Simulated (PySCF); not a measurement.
A calculated (revPBE, PySCF 2.14, aug-cc-pwCVTZ-DK3 with one added diffuse shell each of s, d, f type, scalar relativity by spin-free X2C-1e) atom or ion has these occupied shells.

| shell | electrons | orbital energy (eV) | rms radius, mean of both spins (bohr) |
| --- | --- | --- | --- |
| 1s α | 1 | -92847.2 | 0.0175 |
| 1s β | 1 | -92847.1 | 0.0175 |
| 2s α | 1 | -16774.6 | 0.0706 |
| 2s β | 1 | -16774.6 | 0.0706 |
| 2p α | 3 | -14398.7 | 0.0654 |
| 2p β | 3 | -14398.7 | 0.0654 |
| 3s α | 1 | -4088.7 | 0.180 |
| 3s β | 1 | -4088.6 | 0.180 |
| 3p α | 3 | -3408.0 | 0.183 |
| 3p β | 3 | -3407.9 | 0.183 |
| 3d α | 5 | -2697.2 | 0.168 |
| 3d β | 5 | -2697.2 | 0.168 |
| 4s α | 1 | -966.33 | 0.393 |
| 4s β | 1 | -966.24 | 0.393 |
| 4p α | 3 | -741.63 | 0.420 |
| 4p β | 3 | -741.53 | 0.420 |
| 4d α | 5 | -477.84 | 0.445 |
| 4d β | 5 | -477.72 | 0.445 |
| 4f α | 7 | -193.10 | 0.468 |
| 4f β | 7 | -192.97 | 0.468 |
| 5s α | 1 | -190.92 | 0.858 |
| 5s β | 1 | -190.67 | 0.858 |
| 5p α | 3 | -126.57 | 0.974 |
| 5p β | 3 | -126.28 | 0.974 |
| 5d α | 5 | -53.011 | 1.25 |
| 5d β | 5 | -52.199 | 1.25 |
| 6s α | 1 | -35.951 | 2.08 |
| 6p α | 3 | -23.123 | 2.56 |

(1) Name the element and its charge.

Answers

(1) Po²⁺ (polonium, charge +2), in [Xe] 4f14 5d10 6s1 6p3, high-spin 5S determinant (an excited configuration).
